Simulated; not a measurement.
Problem. Charge is removed step by step from the 4d (averaged over the sub-levels emptied) level of Nb, starting from [Kr] 4d4 5s1. Calculated with a radial shooting solver on a logarithmic mesh with Libxc functionals: Dirac Kohn-Sham, PBEsol, spin-unpolarised, spherical densities, finite nucleus; open shells are shared between the two j in proportion to 2j + 1; Fermi nuclear charge, rms radius 4.324 fm. At the starting occupation the eigenvalue is -3.058 eV. Estimate the energy to remove one whole electron from this level, the eigenvalue at the end, and how far E(n) bends from a straight line.

Solution. Delta-SCF 7.039 eV; final eigenvalue -11.424 eV; the deviation from the straight line is -1.049 eV at 0.5 electron removed, the largest on the grid computed. Slater's transition state (half an electron removed) gives 6.938 eV. Integrating minus the eigenvalue over the occupation (Janak's theorem) gives 7.039 eV. The mean slope of the eigenvalue, de/dn, is 8.37 eV per electron.

Run times: 9 timed runs behind this needed 0.11 s of wall time each, on one thread (processor not recorded).
